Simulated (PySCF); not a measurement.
H2P, doublet, at a GFN2-xTB geometry.

PySCF was given this input:
```python
from pyscf import gto, scf, mp

mol = gto.M(
    atom='''
P     0.00300800   -0.00080054    0.11434732
H    -0.02238001    1.00221204   -0.85063528
H    -0.02274002   -0.99020401   -0.86457453
''',
    basis='6-31g',
    spin=1,
    verbose=4,
)

mf = scf.UHF(mol)
mf.kernel()

pt = mp.MP2(mf, frozen=5)
pt.kernel()
print('E(MP2) = %.10f' % pt.e_tot)
```

Problem. What SCF-reference dipole moment does MP2/6-31G (PySCF) give?

Solution. 1.25 D

Problem. Give the SCF-reference <S^2> at the level MP2/6-31G.

Solution. 0.757

Problem. Estimate the MP2 correlation energy that MP2/6-31G returns for this input.

Solution. -0.0462 Eh

These values belong to the state on which the SCF converged, which isn't shown to be the lowest.
